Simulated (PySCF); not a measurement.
Relaxation of sextet EsH₂

Computed with PySCF, UPBE0, basis Es Stuttgart RSC 1997 with ECP60, H def2-TZVP (scalar-relativistic core potentials, no spin–orbit coupling, density fitting). A (50,194) grid was used.

A hand-made side-on start, of C2v symmetry, held to at least that symmetry:

```xyz
3
charge 0 multiplicity 6, angstrom
Es    0.0000    0.0000   -0.0156
H     0.4200    0.0000    1.9494
H    -0.4200    0.0000    1.9494
```

Optimiser trace:
| step | E − E(last) (kJ/mol) | largest gradient (Eh/bohr) |
| --- | --- | --- |
| 0 | 12.23 | 0.02598 |
| 1 | 5.46 | 0.01696 |
| 2 | 1.37 | 0.00643 |
| 3 | 0.65 | 0.00387 |
| 4 | 0.23 | 0.00347 |
| 5 | 0.02 | 0.00124 |
| 6 | 0.00 | 0.00025 |
| 7 | 0.00 | 0.00005 |

It ends at C2v with Es–H 2.195 Å (×2), H–H 0.876 Å; Es–H–H 78.5° (×2), H–Es–H 23.0°. No frequency check is given, so it may be a saddle point. Other isomers or separated fragments may lie lower.

Final geometry:
Z-matrix (Å, degrees; charge 0 multiplicity 6):
```
Es
H  1 2.1953
H  1 2.1953 2 23.02
```

Other spin states or occupations of the open shell can lie lower. The pruned grid is coarse for the open f shell: energies are uncertain by about 2 kJ/mol and soft modes are noisy. At this level a quartet minimum of C2v symmetry lies 100 kJ/mol below this structure. Spin–orbit coupling, left out here, can matter for elements this heavy.

The relaxation took of the order of 100 core-seconds on a shared host.
